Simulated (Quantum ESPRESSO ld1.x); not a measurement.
Question: These are the eigenvalues of the occupied orbitals of an atom or ion with whole-number occupations (hartree). Method: Dirac Kohn-Sham, PBEsol, spin-unpolarised, spherical densities, point nucleus; computed with ld1.x of Quantum ESPRESSO 7.5.

| orbital | eigenvalue |
|---|---|
| 1s1/2 | -4855.6555 |
| 2s1/2 | -930.2248 |
| 2p1/2 | -898.3237 |
| 2p3/2 | -714.5770 |
| 3s1/2 | -243.0817 |
| 3p1/2 | -228.6512 |
| 3p3/2 | -185.7183 |
| 3d3/2 | -163.4931 |
| 3d5/2 | -155.0679 |
| 4s1/2 | -68.0855 |
| 4p1/2 | -61.4998 |
| 4p3/2 | -49.9965 |
| 4d3/2 | -39.7100 |
| 4d5/2 | -37.6373 |
| 4f5/2 | -24.0886 |
| 4f7/2 | -23.5240 |
| 5s1/2 | -19.8748 |
| 5p1/2 | -17.2094 |
| 5p3/2 | -14.2716 |
| 5d3/2 | -10.3703 |
| 5d5/2 | -9.9208 |
| 6s1/2 | -7.1511 |
| 6p1/2 | -6.2290 |
| 5f5/2 | -5.5476 |
| 6p3/2 | -5.5274 |
| 5f7/2 | -5.4697 |

Which element is it, and in what charge state? The configuration may be excited. Open shells, if any, are shared by 2j + 1.

Answer: Z = 97, berkelium, charge +10: Bk10+ in [Hg] 5f5 6p2. The list shows which subshells hold electrons but not how many an open one holds; the 1s level, -4855.7 hartree, gives Z - s = 98.5 by -(Z - s)^2/2, which with screening and relativity narrows Z to a few neighbours, and the depths of the outer levels then fix element, charge and occupations together.

Cost: the calculation behind this took 1.3 s (wall time) on one thread (processor not recorded).
